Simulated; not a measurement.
Species: Hf3+. Configuration: [Xe] 4f14 5d1 (the NIST ground configuration). All-electron calculation, Dirac Kohn-Sham, PBEsol, spin-unpolarised, spherical densities, point nucleus; open shells fill j = l - 1/2 first. Program: a radial shooting solver on a logarithmic mesh with Libxc functionals.

Unscreened Slater integrals over Kohn-Sham orbitals (eV). Large and small components are both included. Empty in this configuration: 5d5/2.

F0(5d3/2,5d3/2): 12.914
F2(5d3/2,5d3/2): 6.7365
F0(5d3/2,4f7/2): 16.557
F2(5d3/2,4f7/2): 3.9698
G3(5d3/2,4f7/2): 1.4652
G5(5d3/2,4f7/2): 1.1159
F0(5d3/2,4f5/2): 16.587
F2(5d3/2,4f5/2): 3.9047
G1(5d3/2,4f5/2): 1.7214
G3(5d3/2,4f5/2): 1.4129
F0(5d3/2,5p3/2): 14.814
F2(5d3/2,5p3/2): 7.2696
G1(5d3/2,5p3/2): 8.7273
G3(5d3/2,5p3/2): 5.3694
F0(5d3/2,5d5/2): 12.757
F2(5d3/2,5d5/2): 6.6541
G2(5d3/2,5d5/2): 6.6494
G4(5d3/2,5d5/2): 4.3844
F0(4f7/2,4f7/2): 37.281
F2(4f7/2,4f7/2): 17.651
F4(4f7/2,4f7/2): 11.061
F6(4f7/2,4f7/2): 7.9539
F0(4f7/2,4f5/2): 37.597
F2(4f7/2,4f5/2): 17.813
F4(4f7/2,4f5/2): 11.165
G2(4f7/2,4f5/2): 17.753
G4(4f7/2,4f5/2): 11.130
G6(4f7/2,4f5/2): 8.0044
F0(4f7/2,5p3/2): 22.020
F2(4f7/2,5p3/2): 7.1097
G2(4f7/2,5p3/2): 3.4044
G4(4f7/2,5p3/2): 2.6736
F0(4f7/2,5d5/2): 16.192
F2(4f7/2,5d5/2): 3.7813
F4(4f7/2,5d5/2): 1.8005
G1(4f7/2,5d5/2): 1.6651
G3(4f7/2,5d5/2): 1.3667
G5(4f7/2,5d5/2): 1.0440
F0(4f5/2,4f5/2): 37.919
F2(4f5/2,4f5/2): 17.982
F4(4f5/2,4f5/2): 11.275
F0(4f5/2,5p3/2): 22.086
F2(4f5/2,5p3/2): 7.0314
G2(4f5/2,5p3/2): 3.2934
G4(4f5/2,5p3/2): 2.5997
F0(4f5/2,5d5/2): 16.220
F2(4f5/2,5d5/2): 3.7181
F4(4f5/2,5d5/2): 1.7562
G1(4f5/2,5d5/2): 1.5848
G3(4f5/2,5d5/2): 1.3149
G5(4f5/2,5d5/2): 1.0075
F0(5p3/2,5p3/2): 18.098
F2(5p3/2,5p3/2): 9.7579
F0(5p3/2,5d5/2): 14.562
F2(5p3/2,5d5/2): 7.0549
G1(5p3/2,5d5/2): 8.3386
G3(5p3/2,5d5/2): 5.1329
F0(5d5/2,5d5/2): 12.606
F2(5d5/2,5d5/2): 6.5816
F4(5d5/2,5d5/2): 4.3398

The calculation behind this took 0.17 s on one thread (processor not recorded).
